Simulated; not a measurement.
A set of 12 reactions (hydrogenolysis), with CCSD(T)/CBS values in kJ/mol:

| reaction | ΔE |
| --- | --- |
| `[SiH3]S/C=C/S` + H₂ → `C=CS[SiH3]` + H₂S | -60.6 |
| `F[C@@H]1[NH][Ge@@H]1[F]` + H₂ → `[F][GeH]1[CH2][NH]1` + H–F | -101.4 |
| `S[SiH]1BN1` + H₂ → `B1N[SiH2]1` + H₂S | 47.7 |
| `C[O][SnH]([OH])[OH]` + H₂ → `[OH][SnH2][OH]` + CH₃OH | 15.5 |
| `CCC(C)(C)S` + H₂ → `CC(C)S` + `CC` | -49.7 |
| `[NH2][Al]([Cl])[Br]` + H₂ → `[NH2][AlH][Cl]` + HBr | 141.7 |
| `C=C/C(F)=C\F` + H₂ → `F/C=C/F` + `C=C` | -15.0 |
| `NC#C[SeH]` + H₂ → `C#C[SeH]` + NH₃ | -77.9 |
| `B[CH](B)[AlH2]` + H₂ → `BCB` + `[AlH3]` | 64.1 |
| `O=CCCl` + H₂ → `CC=O` + HCl | -93.3 |
| `B[O][GeH2][CH3]` + H₂ → CH₄ + `B[O][GeH3]` | -27.7 |
| `C[C]1(N)[AlH][SiH2]1` + H₂ → `C[CH]1[AlH][SiH2]1` + NH₃ | -109.9 |

Calculated with an electronic-structure code (gas phase, PBE0-D4/def2-TZVP geometries, no zero-point term in ΔE). CBS: MP2 limit from def2 TZ/QZ plus the TZ coupled-cluster correction, frozen cores. This one scheme is used for every species. Double bonds are as drawn, so ΔE can hold a change between cis and trans. DFT in def2-TZVPP. B3LYP here is the variant with VWN-RPA as its local correlation; programs differ in this. Elements past krypton have def2 core potentials. For Br, Ge, Se, Sn outer-core shells are correlated without core-valence functions, which leaves a few kJ/mol of doubt a bond. Scalar relativity is left out up to krypton. One conformer a species, not always the lowest. Close contacts that the SMILES don't draw, and that count in the energies: H···Al 2.01 Å in `B[CH](B)[AlH2]`.

Q: Give the mean, mean absolute and largest difference (level minus CCSD(T)/CBS, kJ/mol) for: PBE-D4, PBE0-D4, B3LYP-D4, B2PLYP, PBE, r2SCAN, HF/def2-TZVPP, MP2/def2-TZVPP, CCSD/def2-TZVPP, HF/def2-QZVPP, MP2/def2-QZVPP, SCS-MP2/def2-QZVPP, MP2/CBS(def2), CCSD/CBS(def2). (An estimate is asked.)

A: Computed: 
```tsv
level	mean	mean absolute	largest
PBE-D4	8.5	11.9	28.5
PBE0-D4	2.7	7.9	23.1
B3LYP-D4	0.8	7.5	21.3
B2PLYP	-4.4	7.9	-17.4
PBE	2.6	11.2	25.5
r2SCAN	5.7	8.7	24.7
HF/def2-TZVPP	-25.4	25.8	-68.0
MP2/def2-TZVPP	3.9	4.3	7.6
CCSD/def2-TZVPP	-8.1	8.1	-15.8
HF/def2-QZVPP	-25.5	25.8	-67.4
MP2/def2-QZVPP	5.1	5.8	8.5
SCS-MP2/def2-QZVPP	-1.2	1.9	-9.1
MP2/CBS(def2)	6.1	7.0	10.9
CCSD/CBS(def2)	-5.9	5.9	-11.8
```

The largest T1 diagnostic in the set is 0.014, for `B1N[SiH2]1` (customary mark 0.02).

CCSD(T)/CBS is a level of theory with its own doubt, and the functionals carry their triple-zeta basis error, so these figures describe this set and don't rank the functionals.

Wall times of runs on species here (2 to 18 atoms): PBE-D4/def2-TZVPP single point (35 runs), 0.1 to 5.5 s each on 2 to 4 threads, plus one NVIDIA H100 GPU for one of the runs; B3LYP-D4/def2-TZVPP single point (35 runs), 0.1 to 9 s each on 2 to 4 threads, plus one NVIDIA H100 GPU for one of the runs; MP2/def2-QZVPP single point (23 runs), 4.3 to 35 s each on 2 to 4 threads, plus one NVIDIA H100 GPU for one of the runs; PBE0-D4/def2-TZVP vibrational analysis (31 runs), 0.15 s to 3.7 min each on 2 to 4 threads. They ran on various AMD EPYC, Arm Neoverse and Intel Xeon processors (where recorded). Some hosts and some GPUs were shared, so the times are rough. The program was a development build.
